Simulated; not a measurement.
Isomers of C2H4ClFSi, relaxed with PBE0-D4/def2-TZVP; electronic energies, one conformer each and not always the lowest. Functionals use def2-TZVPP; CBS adds triple-zeta CCSD(T) − MP2 to the MP2 limit of def2-TZVPP and def2-QZVPP.

**Question.** Order them by energy at frozen-core CCSD(T)/CBS, lowest first. (An estimate is asked.)
A. `F/C(Cl)=C\[SiH3]`
B. `F[C@H]1[SiH2][C@@H]1Cl`
C. `C=C(F)[SiH2]Cl`
D. `F[C@H]1C[Si@@H]1Cl`

**Answer.** C (0.0 kJ/mol), D (64.9 kJ/mol), A (145.6 kJ/mol), B (227.4 kJ/mol).

**Question.** How do B3LYP-D4, PBE-D4, B2PLYP, PBE0-D4 place them (kJ/mol, against `C=C(F)[SiH2]Cl`)? (Estimate.)

**Answer.** The program gave:
| isomer | B3LYP-D4 | PBE-D4 | B2PLYP | PBE0-D4 |
| --- | --- | --- | --- | --- |
| `F[C@H]1C[Si@@H]1Cl` | 70.8 | 49.2 | 68.2 | 47.8 |
| `F/C(Cl)=C\[SiH3]` | 140.5 | 129.3 | 141.4 | 136.1 |
| `F[C@H]1[SiH2][C@@H]1Cl` | 229.3 | 203.1 | 230.2 | 208.0 |

B3LYP here is the variant with VWN-RPA as its local correlation; programs differ in this.

Wall times of runs on species here (9 atoms): PBE-D4/def2-TZVPP single point (4 runs), 1.8 to 7.5 s each; PBE0-D4/def2-TZVP vibrational analysis, 2 min. They ran on 4 threads of various Arm Neoverse and Intel Xeon processors (where recorded). Some hosts were shared, so the times are rough. The program was a development build.
